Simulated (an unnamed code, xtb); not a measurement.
**Relative energy of two isomers of C3H10Ge**

Structure X is `C[CH2][GeH2][CH3]`, a singlet and structure Y is `[CH3][GeH]([CH3])[CH3]`, a singlet. Both are isolated molecules in the gas phase, relaxed with B3LYP-D3(BJ)/def2-SVP, each in the lowest conformer that the search found.

Problem. Which of the two would you expect CCSD(T)/def2-SVP + ΔMP2/def2-TZVPP electronic energies to favour?

Solution. Structure Y; the calculation gives E(Y) − E(X) = −10.1 kcal/mol.

The same difference at several levels:

| level | geometry | E(Y) − E(X) (kcal/mol) | departure from the last row (kcal/mol) | job, with rough time for the two |
| --- | --- | --- | --- | --- |
| GFN2-xTB | GFN2-xTB | +1.1 | +11.2 | optimisation |
| HF/STO-3G | GFN2-xTB | −9.4 | +0.7 | single point, 0.3 s |
| r2SCAN-D4/def2-SVP | GFN2-xTB | −8.4 | +1.7 | single point, 2 s |
| B3LYP-D3(BJ)/def2-SVP | B3LYP-D3(BJ)/def2-SVP | −7.4 | +2.7 | optimisation, 22 s |
| HF/def2-SVP | B3LYP-D3(BJ)/def2-SVP | −7.6 | +2.5 | part of the CCSD(T) run |
| MP2/def2-SVP | B3LYP-D3(BJ)/def2-SVP | −7.5 | +2.6 | part of the CCSD(T) run |
| CCSD(T)/def2-SVP | B3LYP-D3(BJ)/def2-SVP | −6.6 | +3.5 | single point |
| CCSD(T)/def2-SVP + ΔMP2/def2-TZVPP | B3LYP-D3(BJ)/def2-SVP | −10.1 |  | single point, 24 s |

As drawn, Y has 1 C–Ge, 1 C–H in place of 1 C–C, 1 Ge–H.

GFN2-xTB puts the two in the other order. The largest departure from CCSD(T)/def2-SVP + ΔMP2/def2-TZVPP is that of GFN2-xTB, 11.2 kcal/mol. The last row adds to CCSD(T) the change of the MP2 difference between the two basis sets, here −3.5 kcal/mol, a large step that makes the value less sure.

With harmonic frequencies from B3LYP-D3(BJ)/def2-SVP (ideal gas, rigid rotor, one conformer each, 298.15 K, 1 atm): on the last row, ΔE + ΔZPE = −10.2, ΔH = −9.8, ΔG = −9.7 kcal/mol.

The correlated steps freeze 12 core orbitals; the filled d shell of Ge is correlated, in a basis made for valence electrons. Mirror images aren't counted in ΔG. Programs: unnamed code, xtb 6.7.1; the last row on 2 threads of AMD EPYC 9R45 96-Core Processor (Zen 5) on a shared host.
